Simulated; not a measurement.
Input (HF/def2-TZVP):

Input:
```yaml
crystal:
  periodic: [false, false, false]
  atoms:
    - {symbol: Ti, position_ang: [0.22658364, -0.14545538, 0.25196202]}
    - {symbol: O, position_ang: [1.07946960, -0.08201922, -1.12991807]}
    - {symbol: F, position_ang: [-1.51339967, 0.42846359, 0.38846444]}
basis:
  gaussian:
    orbitals: def2-TZVP
hamiltonian:
  xc: {name: HF}
magnetization: {spin_polarized: true, initial_magnetization: 1}
relax: {f_tol: 0.003, max_steps: 100}
```

Output:

```
Functional definition: HF
integrals: 0.05 GiB planned
863 factors; integrals over basis functions are off by at most 3.3e-4 eV
mean field: 0.34 GiB planned
mean field evaluation 1: about -27819.4531 eV, gradient 5.5e1 eV
mean field evaluation 2: about -27819.4547 eV, gradient 5.5e1 eV
mean field evaluation 4: about -27831.7865 eV, gradient 1.2e1 eV
mean field evaluation 8: about -27832.4739 eV, gradient 1.0e0 eV
mean field evaluation 16: about -27833.4083 eV, gradient 7.7e-1 eV
mean field evaluation 32: about -27833.3142 eV, gradient 7.0e0 eV
mean field evaluation 64: about -27831.3297 eV, gradient 6.5e-1 eV
mean field evaluation 96: about -27833.4215 eV, gradient 2.3e0 eV
mean field evaluation 128: about -27832.3712 eV, gradient 2.9e-1 eV
mean field evaluation 160: about -27831.4882 eV, gradient 9.4e-1 eV
mean field evaluation 192: about -27831.8271 eV, gradient 3.2e0 eV
mean field evaluation 224: about -27830.7253 eV, gradient 3.2e0 eV
mean field evaluation 256: about -27830.7034 eV, gradient 1.2e0 eV
mean field evaluation 288: about -27832.2590 eV, gradient 1.2e0 eV
mean field evaluation 320: about -27830.4722 eV, gradient 3.5e0 eV
mean field evaluation 352: about -27832.4388 eV, gradient 1.1e0 eV
mean field -27833.47079119 eV, -1022.8611853721 hartree, gradient 8.6e-9 eV, S^2 0.772776; 3 other end points of the search recorded, 0 dependent functions left out
the calculation of the forces begins
reference -27833.47079119 eV, -1022.8611853721 hartree; 20, 19 occupied and 87, 88 virtual orbitals, 863 factors
relax step   1: F+E_penalty+E_count = -27833.47079119 eV  Δ(F+E_penalty+E_count) = +0.000e0 eV  max|allowed force component| = 1.013e0 eV/Å  Δτ_max = 0.0000 Å  (672 SCF iters, accepted)
these checks for a lower state are left out or cut short: starts, cluster_reference, orbital_swaps, neighbouring_geometries, increment
integrals: 0.05 GiB planned
863 factors; integrals over basis functions are off by at most 3.3e-4 eV
mean field: 0.34 GiB planned
mean field evaluation 384: about -27833.5558 eV, gradient 2.9e-1 eV
mean field -27833.55874629 eV, -1022.8644176624 hartree, gradient 7.6e-6 eV, S^2 0.772181; 0 other end points of the search recorded, 0 dependent functions left out
the calculation of the forces begins
reference -27833.55874629 eV, -1022.8644176624 hartree; 20, 19 occupied and 87, 88 virtual orbitals, 863 factors
relax step   2: F+E_penalty+E_count = -27833.55874629 eV  Δ(F+E_penalty+E_count) = -8.796e-2 eV  max|allowed force component| = 5.875e-1 eV/Å  Δτ_max = 0.0626 Å  (64 SCF iters, accepted)
these checks for a lower state are left out or cut short: starts, cluster_reference, orbital_swaps, neighbouring_geometries, increment
integrals: 0.05 GiB planned
863 factors; integrals over basis functions are off by at most 3.1e-4 eV
mean field: 0.34 GiB planned
mean field -27833.59517925 eV, -1022.8657565488 hartree, gradient 8.5e-6 eV, S^2 0.769388; 0 other end points of the search recorded, 0 dependent functions left out
the calculation of the forces begins
reference -27833.59517925 eV, -1022.8657565488 hartree; 20, 19 occupied and 87, 88 virtual orbitals, 863 factors
relax step   3: F+E_penalty+E_count = -27833.59517925 eV  Δ(F+E_penalty+E_count) = -3.643e-2 eV  max|allowed force component| = 1.040e0 eV/Å  Δτ_max = 0.0814 Å  (62 SCF iters, accepted)
these checks for a lower state are left out or cut short: starts, cluster_reference, orbital_swaps, neighbouring_geometries, increment
integrals: 0.05 GiB planned
863 factors; integrals over basis functions are off by at most 3.2e-4 eV
mean field: 0.34 GiB planned
mean field evaluation 416: about -27833.6247 eV, gradient 7.7e-6 eV
mean field -27833.62472473 eV, -1022.8668423252 hartree, gradient 7.7e-6 eV, S^2 0.772069; 0 other end points of the search recorded, 0 dependent functions left out
the calculation of the forces begins
reference -27833.62472473 eV, -1022.8668423252 hartree; 20, 19 occupied and 87, 88 virtual orbitals, 863 factors
relax step   4: F+E_penalty+E_count = -27833.62472473 eV  Δ(F+E_penalty+E_count) = -2.955e-2 eV  max|allowed force component| = 2.390e-1 eV/Å  Δτ_max = 0.0539 Å  (67 SCF iters, accepted)
these checks for a lower state are left out or cut short: starts, cluster_reference, orbital_swaps, neighbouring_geometries, increment
integrals: 0.05 GiB planned
863 factors; integrals over basis functions are off by at most 3.2e-4 eV
mean field: 0.34 GiB planned
mean field -27833.62701647 eV, -1022.8669265453 hartree, gradient 7.2e-6 eV, S^2 0.772384; 0 other end points of the search recorded, 0 dependent functions left out
the calculation of the forces begins
reference -27833.62701647 eV, -1022.8669265453 hartree; 20, 19 occupied and 87, 88 virtual orbitals, 863 factors
relax step   5: F+E_penalty+E_count = -27833.62701647 eV  Δ(F+E_penalty+E_count) = -2.292e-3 eV  max|allowed force component| = 8.541e-2 eV/Å  Δτ_max = 0.0281 Å  (62 SCF iters, accepted)
these checks for a lower state are left out or cut short: starts, cluster_reference, orbital_swaps, neighbouring_geometries, increment
integrals: 0.05 GiB planned
863 factors; integrals over basis functions are off by at most 3.2e-4 eV
mean field: 0.34 GiB planned
mean field -27833.62714317 eV, -1022.8669312013 hartree, gradient 7.5e-6 eV, S^2 0.772153; 0 other end points of the search recorded, 0 dependent functions left out
the calculation of the forces begins
reference -27833.62714317 eV, -1022.8669312013 hartree; 20, 19 occupied and 87, 88 virtual orbitals, 863 factors
relax step   6: F+E_penalty+E_count = -27833.62714317 eV  Δ(F+E_penalty+E_count) = -1.267e-4 eV  max|allowed force component| = 9.309e-4 eV/Å  Δτ_max = 0.0015 Å  (53 SCF iters, accepted)
integrals: 0.05 GiB planned
863 factors; integrals over basis functions are off by at most 3.2e-4 eV
mean field: 0.34 GiB planned
mean field evaluation 448: about -27832.0627 eV, gradient 1.2e0 eV
mean field evaluation 480: about -27833.6271 eV, gradient 3.7e-2 eV
mean field evaluation 512: about -27833.6231 eV, gradient 6.8e-1 eV
mean field evaluation 544: about -27830.6429 eV, gradient 8.5e0 eV
mean field evaluation 576: about -27831.3932 eV, gradient 2.3e0 eV
mean field evaluation 608: about -27832.0814 eV, gradient 3.9e-1 eV
mean field evaluation 640: about -27831.4375 eV, gradient 1.2e0 eV
mean field evaluation 672: about -27831.1133 eV, gradient 3.1e0 eV
mean field evaluation 704: about -27830.3745 eV, gradient 2.9e0 eV
mean field evaluation 736: about -27830.7372 eV, gradient 6.8e-1 eV
mean field evaluation 768: about -27832.1109 eV, gradient 4.5e-2 eV
mean field evaluation 800: about -27833.0262 eV, gradient 7.4e0 eV
mean field -27833.62714317 eV, -1022.8669312013 hartree, gradient 7.5e-6 eV, S^2 0.772153; 5 other end points of the search recorded, 0 dependent functions left out
the calculation of the forces begins
reference -27833.62714317 eV, -1022.8669312013 hartree; 20, 19 occupied and 87, 88 virtual orbitals, 863 factors
Total energy: -27833.62714317 eV, -1022.8669312013 hartree
Atom 0 at     0.140677    -0.068136     0.071867 Å, force     0.000280    -0.000038    -0.000229 eV/Å
Atom 1 at     1.261212    -0.151233    -1.108826 Å, force     0.000651    -0.000154    -0.000283 eV/Å
Atom 2 at    -1.609235     0.420358     0.547467 Å, force    -0.000931     0.000192     0.000512 eV/Å
Dipole moment:     0.085657    -0.255948     0.861761 e Å
```
